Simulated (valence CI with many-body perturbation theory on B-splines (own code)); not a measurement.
**Rf⁴¹⁺: input, log and results**

Calculated by valence CI with perturbative core correlation (CI+MBPT): three valence electrons over a frozen Dirac-Fock core [Kr] 4d10 4f14, radial functions for each j: 11 s, 11 p, 9 d, 7 f, 5 g, 2 h, 1 i, with the one-electron correlation potential Σ1 (screened to all orders), the two-electron term Σ2, the three-electron term Σ3, Breit, model QED; selected single and double excitations, second order for the rest (own B-spline code, finite nucleus).

Command, and the settings that its task file holds:

```sh
python run_cv.py task.json out
```

```
atom Rf  Z=104  mass_number=267  rms_radius_fm=5.9532
core [Kr] 4d10 4f14
valence 5s2 5p1
avg = 1
basis = L
breit = 1
cap = 40000
capref = 1200
cscale = 1
de = 0.0
dress = 0
eps = 2e-08
h = 0.27
hh = 1
l2 = 3
lcore = 6
maxit = 60
n2 = 5
natural = 1
nlev = 60
nno = [7, 7, 6, 5, 4, 2, 1]
nroot = 26
nsp = [4, 4, 3, 2, 1, 0, 0]
pt2 = 1
qed = 1
rpa = 1
s1 = 1
s2 = 1
s3 = 1
screen = 1
tol = 2e-05
```

(1) Roughly how long does this run take on one core of Arm Neoverse V1, and how much memory?

Log. The first blocks belong to the next ion, which gives the ionisation energy. Fields: 2J, parity (1 odd), roots, reference size, generating configurations, candidates as configurations/state functions, variational space P, stored matrix elements, Davidson steps; e2 is the range of second-order energies in hartree. The first line gives the box (bohr), its intervals, the orbitals and the steps of their self-consistent field. Window is the range of levels sought, series limit the energy at which the first omitted orbital would enter, core excitation an estimate of the first excitation out of the core, left out the lowest levels not solved, and shifts from estimates the range by which levels moved from their first estimate, all in cm⁻¹.

```
rmax 4.5 intervals 58 orbitals 81 references ['5s2 5p', '5s 5p2', '5s2 5d', '5p3', '5s2 5f'] scf 3 t 1.8
2J=0 par=0 roots 2 ref 18 generators 2 cand 364/364 P 331/331 nnz 0 it 0
2J=0 par=0 roots 2 ref 18 generators 4 cand 51/51 P 365/365 nnz 0 it 0
   second order: generators 7 cand 17/17 e2 -0.00000 -0.00000
reference levels 683, estimated 21, window 2442522 1/cm; series limit 8123560, core excitation 3053152
2J=1 par=1 roots 2 ref 47 generators 3 cand 2888/4326 P 1598/2345 nnz 0 it 4
2J=1 par=1 roots 2 ref 47 generators 8 cand 4909/7635 P 2084/3114 nnz 1.7e+06 it 4
   second order: generators 11 cand 5499/8659 e2 -0.00001 -0.00000
2J=1 par=0 roots 3 ref 48 generators 4 cand 2819/4288 P 1893/2800 nnz 1.5e+06 it 4
2J=1 par=0 roots 3 ref 48 generators 8 cand 3430/5236 P 2444/3608 nnz 2.3e+06 it 4
   second order: generators 14 cand 5880/9138 e2 -0.00001 -0.00000
2J=3 par=1 roots 2 ref 77 generators 4 cand 5278/11413 P 1906/3613 nnz 2.1e+06 it 4
2J=3 par=1 roots 2 ref 77 generators 8 cand 4762/10374 P 2383/4521 nnz 3.2e+06 it 4
   second order: generators 13 cand 5647/12946 e2 -0.00002 -0.00001
2J=3 par=0 roots 4 ref 79 generators 6 cand 5369/11382 P 2296/4616 nnz 3.6e+06 it 4
2J=3 par=0 roots 4 ref 79 generators 12 cand 5776/12900 P 3062/6209 nnz 6.1e+06 it 4
   second order: generators 17 cand 6306/14658 e2 -0.00001 -0.00001
2J=5 par=0 roots 2 ref 87 generators 4 cand 4503/10512 P 1895/4026 nnz 2.8e+06 it 4
2J=5 par=0 roots 2 ref 87 generators 9 cand 8131/21705 P 2608/5666 nnz 5.2e+06 it 4
   second order: generators 13 cand 7418/20065 e2 -0.00002 -0.00001
left out: unestimated 4031296, estimated 3170729, shifts from estimates -10 to 4
operators 7.4
```

The Davidson iterations converged.

The last digits are not significant, and no measured levels were compared; by estimate large intervals hold to a few tenths of a per cent, small ones and those within an open d or f shell to about a per cent. The list stops below the first excitations out of the core. The start configuration was taken from a lighter ion of the sequence.

```
Valence energy                            : -200.1505 hartree
Ionisation energy                         : 1709.9 eV
Reference configurations for the orbitals : 5s2 5p, 5s 5p2, 5s2 5d, 5p3, 5s2 5f
Radial orbitals                           : 81
Box radius                                : 4.487 bohr
Largest variational space                 : 6209
Lowest levels                             : (5s^2 5p1/2) J=1/2 0, (5s 5p1/2^2) J=1/2 759350, (5s^2 5p3/2) J=3/2 1332300, (5s 5p1/2 5p3/2) J=3/2 [a] 2004600, (5s 5p1/2 5p3/2) J=5/2 2059400, (5s 5p1/2 5p3/2) J=3/2 [b] 2127200, (5s 5p1/2 5p3/2) J=1/2 2132700 cm⁻¹
```

Levels are named by their leading jj configuration (3d3/2^4 stands for four electrons in 3d with j = 3/2), which in mixed levels can hold well under half, so a name can repeat and another be missing. Letters in brackets count levels of one name in rising energy.

Answers

(1) 86 s on 1 thread of Arm Neoverse V1, on a shared host, peak memory 0.66 GiB.
